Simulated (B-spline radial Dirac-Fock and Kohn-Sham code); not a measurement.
## Binding energies of N³⁺

System: the N³⁺ ion, configuration 1s2 2s2, inside a Watson sphere of charge -3 and radius 1.8 Å (a model of the Madelung potential; inside it an electron's potential energy is raised by 24.0 eV); nuclear rms radius 2.5582 fm (A = 14).

Method: Dirac-Fock energy differences between relaxed states, corrected for Breit and QED terms. Computed with a radial finite-basis atomic code. The model has no electron correlation. Energies are counted from the vacuum level.

All terms are in eV, carry their sign (relaxation lowers the binding energy) and add up to the binding energy; ⟨r⟩ is the mean radius of the orbital in the initial state.

```
subshell  −ε (Koopmans)  relaxation  Breit    QED  binding energy  ⟨r⟩ (bohr)
  K (1s)          469.4       -4.85  -0.11  -0.03           464.4       0.227
 L1 (2s)          51.34       -0.31  -0.01   0.00           51.02       1.111
```
